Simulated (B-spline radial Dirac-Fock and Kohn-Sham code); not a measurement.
These are calculated numbers from a radial finite-basis atomic code; the model is a relativistic independent-particle model: LDA orbitals of the hole state, radiative multipoles to third order, Auger rates from the Coulomb interaction with a continuum orbital, Dirac-Fock energies. Free neutral atoms.

Question: Order these holes by fluorescence yield, smallest first.
A. Bh K (1s)
B. Fl L2 (2p1/2)
C. Es L3 (2p3/2)
D. Gd M5 (3d5/2)
E. Ni L3 (2p3/2)

Answer: D (0.00665), E (0.00781), C (0.503), B (0.628), A (0.983).
